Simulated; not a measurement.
Results of a calculation; reference values are marked as such.
Dynamic dipole polarisability and lines of the protactinium ion Pa5+, [Rn]. Code: a radial shooting solver on a logarithmic mesh with Libxc functionals. Model: scalar-relativistic Kohn-Sham, LDA (Slater exchange, Perdew-Wang correlation), spin-unpolarised, spherical densities, finite nucleus; Fermi nuclear charge, rms radius of each element as measured or else 0.836 A^(1/3) + 0.57 fm. Time-dependent linear response with the Hartree and adiabatic LDA kernel, continuum included through the Sternheimer equations, no spin-orbit coupling, so fine structure and intercombination lines are absent. Lines are the poles of the dipole polarisability below minus the highest occupied eigenvalue, found on a grid refined at the orbital gaps; the lowest seven at most are given, and weak or close lines can be missed. The first line takes the name of the lowest orbital gap if no other gap lies below it; otherwise a line is named after a gap within 0.6 % of it, if that gap stands alone.

photon energy (eV)  alpha (bohr^3)
0                            6.100
1.153                        6.106
5.766                        6.274
10.378                       6.709
14.991                       7.551
19.603                       9.187
24.216                       12.94
28.828                       28.15
33.441                      -61.14
38.053                      -11.15
42.666                      -4.935
47.278                      -1.313
51.891                      -3.392
56.503                     -0.1625
61.116                      -8.308
65.728                     -0.9280

Lines (eV, oscillator strength): 25.987 (47.71 nm, 6p-6d), f = 0.00550; 30.748 (40.32 nm, unassigned), f = 0.625; 32.227 (38.47 nm, unassigned), f = 6.43; 49.169 (25.22 nm, unassigned), f = 0.101; 49.449 (25.07 nm, unassigned), f = 0.420; 57.045 (21.73 nm, unassigned), f = 0.127; 61.070 (20.30 nm, 6p-9d), f = 0.0521. Higher lines, where found, are left out when the end of the mesh affects them. Those listed give 86 % of the static polarisability (sum of f/w^2). Orbital energy gaps for comparison: 6p-6d 26.700 eV; 6p-7s 31.160 eV; 6p-7d 48.597 eV; 6p-8s 49.359 eV; 6p-8d 56.797 eV. At laser wavelengths: 1550 nm 6.103, 1064 nm 6.107, 780 nm 6.113, 532 nm 6.127, 355 nm 6.162, 266 nm 6.212, 193 nm 6.318 bohr^3.

Time and hardware: the calculation behind this needed 14 s of wall time on one thread (processor not recorded).
